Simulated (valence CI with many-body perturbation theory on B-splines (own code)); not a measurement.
E1 transitions of Md69+

Computed by relativistic CI+MBPT: four valence electrons over a frozen Dirac-Fock core [Ar] 3d10, a basis of 11 s, 11 p, 9 d, 7 f, 5 g, 2 h, 1 i functions for each j, with the one-electron correlation potential Σ1 (screened to all orders), the two-electron term Σ2, the three-electron term Σ3, Breit, model QED; selected single and double excitations, second order for the rest (own B-spline code, finite nucleus).

No measured spectrum was set against this ion. As an estimate, large intervals hold to a few tenths of a per cent, small ones and those within an open d or f shell to about a per cent.

Lines 1 to 50 of 246 in falling wavelength, among levels below 13283 × 10³ cm⁻¹, chosen from the strongest by gf and those to the six lowest levels. Wavelengths and rates use the calculated energies. Electric multipoles are in the length gauge, E1 and E2 with the static RPA response of the core. Weak lines are less certain than strong ones. Lines between different terms over intervals too small for the method are left out, as are lines whose strength nearly cancels. The highest levels of a list are the least certain.

Levels are named by their leading jj configuration (3d3/2^4 stands for four electrons in 3d with j = 3/2), which in mixed levels can hold well under half, so a name can repeat and another be missing. Letters in brackets count levels of one name in rising energy.

| λ vac (Å) | Upper | Lower | A (s⁻¹) | S (a.u.) with core polarisation | S without |
| --- | --- | --- | --- | --- | --- |
| 86.79 | (4s 4p1/2 4p3/2 4d3/2) J=3 [a] | (4s^2 4p3/2 4d3/2) J=2 | 1.13e+10 | 2.54e-02 | 2.67e-02 |
| 81.94 | (4s 4p1/2 4p3/2 4d5/2) J=4 [a] | (4s^2 4p3/2 4d5/2) J=4 | 8.01e+09 | 1.96e-02 | 2.06e-02 |
| 80.65 | (4s 4p1/2^2 4d3/2) J=2 | (4s^2 4p1/2 4d3/2) J=1 | 2.55e+10 | 3.31e-02 | 3.48e-02 |
| 80.39 | (4s 4p1/2 4p3/2 4d3/2) J=4 | (4s^2 4p3/2 4d3/2) J=3 | 2.86e+10 | 6.60e-02 | 6.95e-02 |
| 76.95 | (4s 4p1/2 4p3/2 4d5/2) J=4 [b] | (4s^2 4p3/2 4d5/2) J=3 | 1.25e+10 | 2.52e-02 | 2.65e-02 |
| 74.12 | (4s 4p1/2 4p3/2 4d3/2) J=2 [b] | (4s^2 4p3/2 4d3/2) J=2 | 3.04e+10 | 3.05e-02 | 3.21e-02 |
| 74.00 | (4s 4p1/2 4p3/2 4d5/2) J=5 | (4s^2 4p3/2 4d5/2) J=4 | 3.98e+10 | 8.76e-02 | 9.21e-02 |
| 73.88 | (4s 4p1/2 4p3/2 4d5/2) J=3 [a] | (4s^2 4p3/2 4d5/2) J=2 | 1.46e+10 | 2.03e-02 | 2.13e-02 |
| 73.53 | (4s 4p1/2^2 4f5/2) J=2 | (4s^2 4p1/2 4f5/2) J=2 | 1.69e+10 | 1.66e-02 | 1.75e-02 |
| 73.17 | (4s 4p1/2^2 4p3/2) J=2 | (4s^2 4p1/2 4p3/2) J=2 | 3.38e+10 | 3.27e-02 | 3.44e-02 |
| 72.81 | (4s 4p1/2 4p3/2 4d3/2) J=1 [b] | (4s^2 4p3/2 4d3/2) J=0 | 2.93e+10 | 1.68e-02 | 1.76e-02 |
| 72.62 | (4s 4p1/2 4p3/2 4d5/2) J=4 [c] | (4s^2 4p3/2 4d5/2) J=3 | 2.88e+10 | 4.90e-02 | 5.16e-02 |
| 72.60 | (4s 4p1/2 4p3/2^2) J=3 | (4s^2 4p3/2^2) J=2 | 3.89e+10 | 5.15e-02 | 5.42e-02 |
| 72.52 | (4s 4p1/2^2 4f5/2) J=3 | (4s^2 4p1/2 4f5/2) J=2 | 5.05e+10 | 6.66e-02 | 6.99e-02 |
| 72.21 | (4s 4p1/2^2 4d5/2) J=3 | (4s^2 4p1/2 4d5/2) J=3 | 3.46e+10 | 4.50e-02 | 4.74e-02 |
| 72.05 | (4s 4p1/2 4p3/2 4d3/2) J=3 [b] | (4s^2 4p3/2 4d3/2) J=2 | 1.91e+10 | 2.47e-02 | 2.60e-02 |
| 72.00 | (4s 4p1/2 4p3/2 4d3/2) J=2 [c] | (4s^2 4p3/2 4d3/2) J=1 | 2.30e+10 | 2.12e-02 | 2.23e-02 |
| 71.42 | (4s 4p1/2^2 4d5/2) J=3 | (4s^2 4p1/2 4d5/2) J=2 | 4.79e+10 | 6.03e-02 | 6.33e-02 |
| 71.39 | (4s 4p1/2 4p3/2 4d3/2) J=1 [c] | (4s^2 4p3/2 4d3/2) J=1 | 4.81e+10 | 2.59e-02 | 2.72e-02 |
| 71.13 | (4p1/2^2 4p3/2^2) J=2 | (4s 4p1/2 4p3/2^2) J=2 [b] | 3.34e+10 | 2.97e-02 | 3.13e-02 |
| 71.07 | (4s 4p1/2 4p3/2 4d5/2) J=3 [b] | (4s^2 4p3/2 4d5/2) J=2 | 2.98e+10 | 3.70e-02 | 3.89e-02 |
| 70.90 | (4s 4p1/2^2 4f7/2) J=4 | (4s^2 4p1/2 4f7/2) J=4 | 3.93e+10 | 6.23e-02 | 6.54e-02 |
| 70.85 | (4s 4p1/2 4p3/2 4d3/2) J=3 [c] | (4s^2 4p3/2 4d3/2) J=3 | 5.14e+10 | 6.32e-02 | 6.64e-02 |
| 70.69 | (4s 4p1/2^2 4f7/2) J=4 | (4s^2 4p1/2 4f7/2) J=3 | 6.79e+10 | 1.06e-01 | 1.12e-01 |
| 70.53 | (4s 4p1/2^2 4p3/2) J=2 | (4s^2 4p1/2 4p3/2) J=1 | 3.77e+10 | 3.26e-02 | 3.43e-02 |
| 70.43 | (4s 4p1/2 4p3/2 4d5/2) J=1 [a] | (4s^2 4p3/2 4d5/2) J=2 | 3.13e+10 | 1.62e-02 | 1.70e-02 |
| 70.35 | (4s 4p1/2 4p3/2 4d5/2) J=1 [c] | (4s^2 4p3/2 4d5/2) J=1 | 4.54e+10 | 2.34e-02 | 2.46e-02 |
| 69.75 | (4s 4p1/2^2 4d3/2) J=1 | (4s^2 4p1/2 4d3/2) J=2 | 7.67e+10 | 3.85e-02 | 4.05e-02 |
| 69.72 | (4s 4p1/2 4p3/2^2) J=1 [a] | (4s^2 4p3/2^2) J=0 | 3.25e+10 | 1.63e-02 | 1.71e-02 |
| 69.53 | (4s 4p1/2 4p3/2 4d5/2) J=2 [c] | (4s^2 4p3/2 4d5/2) J=1 | 4.97e+10 | 4.12e-02 | 4.33e-02 |
| 69.28 | (4s 4p1/2^2 4f5/2) J=2 | (4s^2 4p1/2 4f5/2) J=3 | 7.84e+10 | 6.43e-02 | 6.75e-02 |
| 68.70 | (4s 4p1/2 4p3/2 4d5/2) J=2 [b] | (4s^2 4p3/2 4d5/2) J=2 | 3.92e+10 | 3.14e-02 | 3.30e-02 |
| 68.57 | (4s 4p1/2^2 4f7/2) J=3 | (4s^2 4p1/2 4f7/2) J=4 | 7.80e+10 | 8.69e-02 | 9.12e-02 |
| 68.38 | (4s 4p1/2^2 4f5/2) J=3 | (4s^2 4p1/2 4f5/2) J=3 | 4.72e+10 | 5.22e-02 | 5.48e-02 |
| 68.37 | (4s 4p1/2^2 4f7/2) J=3 | (4s^2 4p1/2 4f7/2) J=3 | 2.40e+10 | 2.65e-02 | 2.79e-02 |
| 67.30 | (4s 4p1/2^2 4d3/2) J=2 | (4s^2 4p1/2 4d3/2) J=2 | 5.58e+10 | 4.20e-02 | 4.41e-02 |
| 67.26 | (4s 4p1/2^2 4d5/2) J=2 | (4s^2 4p1/2 4d5/2) J=3 | 8.41e+10 | 6.32e-02 | 6.64e-02 |
| 66.80 | (4s 4p1/2 4p3/2 4d5/2) J=3 [d] | (4s^2 4p3/2 4d5/2) J=3 | 4.92e+10 | 5.07e-02 | 5.33e-02 |
| 66.57 | (4s 4p1/2^2 4d5/2) J=2 | (4s^2 4p1/2 4d5/2) J=2 | 2.31e+10 | 1.68e-02 | 1.77e-02 |
| 66.16 | (4s 4p1/2 4p3/2 4d5/2) J=4 [b] | (4s^2 4p3/2 4d5/2) J=4 | 2.84e+10 | 3.66e-02 | 3.84e-02 |
| 65.82 | (4s 4p1/2 4p3/2 4d5/2) J=2 [d] | (4s^2 4p3/2 4d5/2) J=3 | 6.56e+10 | 4.62e-02 | 4.85e-02 |
| 65.75 | (4p1/2^2 4p3/2^2) J=0 | (4s 4p1/2 4p3/2^2) J=1 [a] | 1.15e+11 | 1.61e-02 | 1.69e-02 |
| 64.80 | (4s 4p1/2^2 4p3/2) J=1 | (4s^2 4p1/2 4p3/2) J=2 | 1.04e+11 | 4.19e-02 | 4.40e-02 |
| 64.54 | (4s 4p1/2 4p3/2^2) J=1 [a] | (4s^2 4p3/2^2) J=2 | 4.00e+10 | 1.59e-02 | 1.67e-02 |
| 64.13 | (4s 4p1/2 4p3/2^2) J=2 [b] | (4s^2 4p3/2^2) J=2 | 6.12e+10 | 3.98e-02 | 4.18e-02 |
| 63.85 | (4s 4p1/2 4p3/2 4d5/2) J=3 [c] | (4s^2 4p3/2 4d5/2) J=4 | 6.54e+10 | 5.88e-02 | 6.18e-02 |
| 63.27 | (4s 4p1/2 4p3/2^2) J=1 [b] | (4s^2 4p3/2^2) J=2 | 4.24e+10 | 1.59e-02 | 1.67e-02 |
| 62.98 | (4p1/2^2 4p3/2^2) J=2 | (4s 4p1/2 4p3/2^2) J=3 | 1.23e+11 | 7.57e-02 | 7.95e-02 |
| 62.93 | (4s 4p1/2 4p3/2 4d5/2) J=4 [c] | (4s^2 4p3/2 4d5/2) J=4 | 2.87e+10 | 3.18e-02 | 3.33e-02 |
| 62.92 | (4s 4p1/2 4p3/2 4d3/2) J=1 [d] | (4s^2 4p3/2 4d3/2) J=2 | 5.00e+10 | 1.84e-02 | 1.93e-02 |

The calculation behind this took 2.5 min of wall time on one thread of Intel Xeon 6975P-C (Granite Rapids). The host was shared with other jobs, which can slow a run.
